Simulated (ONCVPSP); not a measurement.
Hardness and transferability of assorted potentials

Generated with ld1.x 7.5 (TM, RRKJ, ultrasoft, PAW), atompaw 4.2 or ONCVPSP 4.0.1. The cutoff is in Ry: for ld1.x and atompaw files where the sum of valence levels is converged to 10 mRy in a Bessel basis, for ONCV files where the hardest occupied wave has 1 mHa per electron of residual kinetic energy. The error is the largest all-electron minus pseudo excitation energy over each file’s own four to seven test configurations (ionisations up to +4, promotions, holes and added fractions of an electron), all of which were solved. The labels leave out finer settings (local radius, basis sizes, second energies), which also bear on the numbers. Spin-polarised tests are not counted. The rows are a selection from randomly drawn settings: files with unsolved tests, undetermined cutoffs or missed reference levels are left out.

A true bound ghost makes a file unfit for plane-wave use even where its test errors are small: the radial tests pick states by their node count and pass the ghost by.

| element | potential | cutoff (Ry) | largest error (meV) | bound ghosts |
| --- | --- | --- | --- | --- |
| Kr | ONCV, PBEsol, scalar-relativistic, rc 0.95/0.95/0.85 (spd), local smoothed, core correction yes, reference 3s2 3p6 3d10 4s2 4p6, qcut 11.7/16.9/18.6, projectors 2/2/2 | 290 | +6.7 | none |
| Kr | ONCV, LDA (Perdew-Wang 92), fully relativistic, rc 1.20/0.80/0.90 (spd), local smoothed, core correction yes, reference 3p6 3d10 4s2 4p4, qcut 5.2/15/14.9, projectors 3/2/2 | 221 | -30 | s |
| Ru | ONCV, LDA (Perdew-Wang 92), fully relativistic, rc 1.65/1.10/2.00 (spd), local smoothed, core correction yes, reference 4s2 4p6 4d6, qcut 6.5/6.8/9.2, projectors 2/2/2 | 266 | +5.3 | none |
| Sn | ONCV, PBE, scalar-relativistic, rc 1.30/1.65/0.95 (spd), local smoothed, core correction yes, reference 4s2 4p6 4d10 5s2 5p0.5, qcut 11.3/10.5/11.4, projectors 2/2/1 | 96 | -101 | none |
| Ba | ONCV, PBE, scalar-relativistic, rc 3.05/2.05/2.70 (spd), local smoothed, core correction yes, reference 5s2 5p6 6s0.5, qcut 3/4.4/3.4, projectors 3/2/3 | 19 | -6.6 | none |
| Lu | ONCV, Wu-Cohen, fully relativistic, rc 1.90/1.80/1.95/0.55 (spdf), local smoothed, core correction no, reference 4f13.5 5s2 5p6 5d1.5 6s2, qcut 6.7/8/5.7/23, projectors 2/2/1/3 | 1572 | -63 | s, p3/2, d5/2, p1/2, d3/2 |
| Rn | ONCV, BLYP, scalar-relativistic, rc 1.65/1.95 (sp), local smoothed, core correction yes, reference 6s2 6p5.75, qcut 3.6/4.3, projectors 2/2 | 56 | -392 | none |

(1) Fill in the row for Hf: ONCV, PW91, non-relativistic, rc 2.40/2.05/2.10 (spd), local smoothed, core correction yes, reference 5s2 5p6 5d2 6s2, qcut 5.7/5.8/5.1, projectors 2/2/2.

(2) Fill in the row for Rh: ONCV, PBEsol, fully relativistic, rc 1.70/1.60/2.10 (spd), local smoothed, core correction yes, reference 4s2 4p6 4d8 5s1, qcut 9.2/7.2/8, projectors 2/2/2.

Answers

(1) cutoff 22 Ry, largest error +9.4 meV, bound ghosts: none.

(2) cutoff 50 Ry, largest error +26 meV, bound ghosts: none.

Cost: 9 timed runs behind this took 3.1 to 12 s of wall time each (median 4.6 s), on one thread (processor not recorded).
